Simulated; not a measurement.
Results of a calculation; reference values are marked as such.
Q: Neutral nobelium is in [Rn] 5f14 7s2. Level of theory: scalar-relativistic Kohn-Sham, BLYP, spin-polarised, spherical densities, finite nucleus; Fermi nuclear charge, rms radius of each element as measured or else 0.836 A^(1/3) + 0.57 fm (a radial shooting solver on a logarithmic mesh with Libxc functionals). Open shells are filled with parallel spins first. One electron is removed from 7s, 6s, 6p, 5f in turn, with full relaxation. Which removal costs least, and what does each cost?

A: 7s 6.749 eV; 5f 11.915 eV; 6p 30.557 eV; 6s 69.274 eV. The 7s electron leaves first.

Run times: 5 timed runs behind this took 0.46 to 5.8 s of wall time each (median 0.46 s), on one thread (processor not recorded).
